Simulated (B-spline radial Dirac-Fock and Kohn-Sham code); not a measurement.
**Internal conversion coefficients of No at 21.7 keV**

Z = 102 (nobelium), transition energy 21.7 keV. Method: a Dirac-Hartree-Slater potential of the neutral atom with a Latter tail (no hole, which puts coefficients of high multipoles low close above an edge), finite nucleus with surface currents. Computed with a radial atomic solver. The K shell is not open to conversion at this energy. Subshells that would emit electrons below 1 keV are left out.

Input file task.json (cfg lists n, l and occupation; rrms is the nuclear radius in fm):

```json
{"items": [{
  "Z": 102,
  "q": 0,
  "cfg": [[1, 0, 2], [2, 0, 2], [2, 1, 6], [3, 0, 2], [3, 1, 6], [3, 2, 10], [4, 0, 2], [4, 1, 6], [4, 2, 10], [4, 3, 14], [5, 0, 2], [5, 1, 6], [5, 2, 10], [5, 3, 14], [6, 0, 2], [6, 1, 6], [7, 0, 2]],
  "A": 259,
  "rrms": 5.8989,
  "do": "conversion",
  "gamma": [21.7],
  "edges": {"M1": 7650.23, "M2": 7241.51, "M3": 5689.01, "M4": 5036.75, "M5": 4742.06, "N1": 2070.21, "N2": 1875.64, "N3": 1448.15, "N4": 1138.58, "N5": 1063.13, "N6": 653.8, "N7": 632.38, "O1": 482.14, "O2": 399.7, "O3": 286.39, "O4": 164.84, "O5": 148.08, "P1": 68.39}
}]}
```

Run with: `python xray2_run.py task.json out`

| subshell | electron energy (keV) | E5 | M1 | M2 | M3 | M5 |
| --- | --- | --- | --- | --- | --- | --- |
| M1 | 14.05 | 3.48e+06 | 192 | 28300 | 1.44e+06 | 9.76e+08 |
| M2 | 14.46 | 1.01e+09 | 29.8 | 1440 | 43000 | 2.10e+07 |
| M3 | 16.01 | 6.09e+08 | 0.848 | 17200 | 1.16e+07 | 8.74e+10 |
| M4 | 16.66 | 1.28e+10 | 0.139 | 359 | 123000 | 8.12e+08 |
| M5 | 16.96 | 1.25e+10 | 0.0658 | 10.8 | 328000 | 1.20e+11 |
| N1 | 19.63 | 4.22e+06 | 54.8 | 8530 | 511000 | 6.69e+08 |
| N2 | 19.82 | 6.28e+08 | 8.53 | 469 | 18500 | 1.93e+07 |
| N3 | 20.25 | 2.93e+08 | 0.240 | 5020 | 3.53e+06 | 3.70e+10 |
| N4 | 20.56 | 5.38e+09 | 0.0423 | 121 | 44500 | 4.19e+08 |
| N5 | 20.64 | 5.13e+09 | 0.0197 | 3.54 | 112000 | 4.72e+10 |
| N6 | 21.05 | 3.21e+08 | 0.00134 | 0.131 | 438 | 1.01e+08 |
| N7 | 21.07 | 4.63e+08 | 0.000988 | 0.0461 | 11.1 | 1.27e+09 |
| total |  | 4.23e+10 | 308 | 66100 | 1.91e+07 | 3.20e+11 |

Problem. For a pure M3 transition, what fraction of decays emits a photon?

Solution. 1/(1 + α) = 5.24e-08 with the total α = 1.91e+07; the total includes the outer subshells that are not listed.
